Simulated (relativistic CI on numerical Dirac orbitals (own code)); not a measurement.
**At79+: computed level list**

These numbers are calculated, not measured: Dirac-Coulomb-Breit CI, orbitals from a KLI potential per configuration, model QED, unscaled Slater integrals (own radial code, finite nucleus).

Configurations in the expansion (outside the closed core 1s2): 2s²2p², 2s2p³, 2p⁴, 2s²2p3s, 2p³3s, 2s²2p3p, 2p³3p, 2p³3d, 2s²2p3d, 2s2p²3s, 2s2p²3p, 2s2p²3d, 2s²2p4s, 2s²2p4p, 2s²2p4d, 2s²2p4f, 2s²3s², 2s²3s3p, 2s²3s3d, 2s2p²4s, 2s²2p5s, 2s²3p², 2s²2p5p, 2s²2p5d, 2s2p²4p, 2s²2p5f, 2s²2p5g, 2s²3p3d, 2s2p²4d, 2s2p²4f, 2s2p3s², 2s²3d², 2s2p3s3p, 2s2p3s3d, 2s2p3p², 2s2p3p3d. Levels of other configurations are missing.

The lowest level is 2s²2p² ³P0, with 68 % of that term; Hund's rules for 2s²2p² give ³P with J = 0, in agreement.

| No. | Configuration | Term | J | E (eV) | % | Next component (%) |
| --- | --- | --- | --- | --- | --- | --- |
| 1 | 2s²2p² | ³P | 0 | 0.0 | 68 | 32 ¹S |
| 2 | 2s²2p² | ³P | 1 | 2714.8 | 100 |  |
| 3 | 2s²2p² | ¹D | 2 | 2732.7 | 66 | 34 ³P |
| 4 | 2s2p³(2P°) | ³P° | 2 | 3100.1 | 49 | 25 ⁵S° |
| 5 | 2s2p³(2P°) | ¹P° | 1 | 3207.5 | 32 | 30 ³D° |
| 6 | 2s²2p² | ³P | 2 | 5484.6 | 65 | 34 ¹D |
| 7 | 2s²2p² | ¹S | 0 | 5562.2 | 67 | 32 ³P |
| 8 | 2s2p³(4S°) | ⁵S° | 2 | 5782.1 | 51 | 46 ³D° |
| 9 | 2s2p³(2D°) | ³D° | 3 | 5829.0 | 100 |  |
| 10 | 2s2p³(2P°) | ³P° | 0 | 5912.3 | 100 |  |
| 11 | 2s2p³(4S°) | ³S° | 1 | 5939.7 | 54 | 44 ³D° |
| 12 | 2s2p³(2D°) | ¹D° | 2 | 5946.9 | 74 | 21 ³D° |
| 13 | 2s2p³(2P°) | ³P° | 1 | 5952.6 | 65 | 33 ¹P° |
| 14 | 2p⁴ | ³P | 2 | 6354.2 | 67 | 32 ¹D |
| 15 | 2p⁴ | ¹S | 0 | 6434.5 | 65 | 34 ³P |
| 16 | 2s2p³(2P°) | ³P° | 2 | 8625.4 | 51 | 20 ⁵S° |
| 17 | 2s2p³(2P°) | ¹P° | 1 | 8731.5 | 35 | 26 ³D° |
| 18 | 2p⁴ | ³P | 1 | 9093.0 | 100 |  |
| 19 | 2p⁴ | ¹D | 2 | 9111.1 | 67 | 32 ³P |
| 20 | 2p⁴ | ³P | 0 | 11900.8 | 66 | 34 ¹S |
| 21 | 2s²2p3s | ³P° | 0 | 14526.6 | 100 |  |
| 22 | 2s²2p3s | ³P° | 1 | 14530.4 | 67 | 33 ¹P° |
| 23 | 2s²2p3p | ³D | 1 | 14637.3 | 74 | 22 ¹P |
| 24 | 2s²2p3p | ³P | 0 | 14700.7 | 67 | 32 ¹S |
| 25 | 2s2p²(3P)<4P>3s | ⁵P | 1 | 14883.9 | 40 | 32 ³S |
| 26 | 2s2p²(3P)<4P>3s | ³P | 0 | 14933.2 | 67 | 32 ¹S |
| 27 | 2s2p²(1S)<2S>3p | ³P° | 1 | 15005.8 | 33 | 20 ⁵D° |
| 28 | 2s2p²(1S)<2S>3p | ³P° | 0 | 15007.4 | 53 | 40 ⁵D° |
| 29 | 2s²2p3p | ³D | 2 | 15467.9 | 51 | 32 ¹D |
| 30 | 2s²2p3p | ³P | 1 | 15468.9 | 49 | 30 ³S |
| 31 | 2s²2p3d | ³F° | 2 | 15543.6 | 75 | 20 ¹D° |
| 32 | 2s²2p3d | ³D° | 1 | 15572.0 | 50 | 33 ¹P° |
| 33 | 2s²2p3d | ³P° | 2 | 15758.8 | 46 | 34 ³D° |
| 34 | 2s²2p3d | ³F° | 3 | 15764.4 | 45 | 33 ¹F° |
| 35 | 2s2p²(1S)<2S>3p | ³P° | 2 | 15829.7 | 36 | 17 ⁵P° |
| 36 | 2s2p²(3P)<4P>3p | ³D° | 1 | 15835.1 | 29 | 27 ³P° |
| 37 | 2s2p²(1S)<2S>3d | ³D | 1 | 15903.5 | 48 | 33 ⁵F |
| 38 | 2s2p²(1S)<2S>3d | ³D | 2 | 15909.3 | 30 | 16 ³F |
| 39 | 2s2p²(1S)<2S>3d | ³D | 3 | 16114.5 | 39 | 16 ⁵D |
| 40 | 2s2p²(1S)<2S>3d | ³D | 2 | 16134.6 | 26 | 25 ³F |
| 41 | 2s²2p3s | ³P° | 2 | 17309.3 | 99 | 1 2p³3s ³P° |
| 42 | 2s²2p3s | ¹P° | 1 | 17320.6 | 66 | 33 ³P° |
| 43 | 2s²2p3p | ³P | 1 | 17444.8 | 49 | 28 ³S |
| 44 | 2s²2p3p | ³D | 2 | 17446.0 | 48 | 33 ¹D |
| 45 | 2s2p²(3P)<4P>3s | ⁵P | 2 | 17564.6 | 83 | 9 ³P |
| 46 | 2s2p²(3P)<4P>3s | ³P | 1 | 17600.1 | 64 | 21 ⁵P |
| 47 | 2s2p²(1D)<2D>3s | ³D | 3 | 17606.6 | 64 | 35 ⁵P |
| 48 | 2s2p²(3P)<4P>3s | ³P | 2 | 17640.0 | 37 | 37 ³D |
| 49 | 2s2p²(3P)<4P>3p | ⁵P° | 1 | 17681.1 | 39 | 30 ⁵D° |
| 50 | 2s2p²(3P)<4P>3p | ⁵D° | 2 | 17692.6 | 45 | 26 ³D° |
| 51 | 2s2p²(3P)<2P>3s | ³P | 0 | 17709.6 | 100 |  |
| 52 | 2s2p²(1D)<2D>3s | ³D | 1 | 17710.1 | 48 | 45 ¹P |
| 53 | 2s2p²(3P)<2P>3s | ³P | 1 | 17719.7 | 74 | 13 ⁵P |
| 54 | 2s2p²(1D)<2D>3s | ¹D | 2 | 17722.1 | 39 | 37 ³P |
| 55 | 2s2p²(3P)<4P>3p | ³D° | 3 | 17724.6 | 32 | 29 ³F° |
| 56 | 2s2p²(1D)<2D>3p | ³P° | 2 | 17778.3 | 44 | 16 ³D° |
| 57 | 2s2p²(3P)<2P>3p | ³P° | 0 | 17816.0 | 50 | 27 ⁵D° |
| 58 | 2s2p²(3P)<2P>3p | ³D° | 1 | 17816.6 | 59 | 15 ³P° |
| 59 | 2s2p²(1D)<2D>3p | ³F° | 2 | 17818.8 | 44 | 24 ³D° |
| 60 | 2s2p²(3P)<2P>3p | ¹P° | 1 | 17883.0 | 29 | 28 ³D° |
| 61 | 2p³(2P°)3s | ³P° | 2 | 18084.5 | 48 | 23 ⁵S° |
| 62 | 2p³(2P°)3s | ¹P° | 1 | 18096.5 | 32 | 27 ³D° |
| 63 | 2p³(2P°)3p | ³P | 1 | 18194.3 | 32 | 19 ⁵P |
| 64 | 2p³(2P°)3p | ³D | 2 | 18194.9 | 25 | 21 ¹D |
| 65 | 2s²2p3p | ³D | 3 | 18231.9 | 99 | 1 2p³3p ³D |
| 66 | 2s²2p3p | ¹P | 1 | 18232.9 | 54 | 37 ³S |
| 67 | 2s²2p3p | ³P | 2 | 18270.1 | 65 | 34 ¹D |
| 68 | 2s²2p3p | ¹S | 0 | 18303.6 | 66 | 32 ³P |
| 69 | 2s²2p3d | ³D° | 2 | 18338.3 | 51 | 22 ¹D° |
| 70 | 2s²2p3d | ³F° | 3 | 18347.6 | 53 | 36 ¹F° |

Energies count from the lowest computed level; ° marks odd parity. Percentages are summed over parent terms; the parents shown are those of the largest component, closed shells are left out there, and <> holds an intermediate term.

The mean weight of the leading LS term, summed over parents, in these 70 levels is 57 %, and that of the leading jj configuration (from the same eigenvectors) 99 %, so jj coupling describes them better and the LS labels are nominal.

At this charge energies of transitions that change n are usually good to better than 1 %, and those within a shell (Δn = 0) to a few per cent.

LS names give the leading component of a level, which can be under half, so a name can repeat, a term be missing and a line seem to break the LS rules.

Timing: the calculation behind this needed 4.2 s of wall time on one thread (processor not recorded).
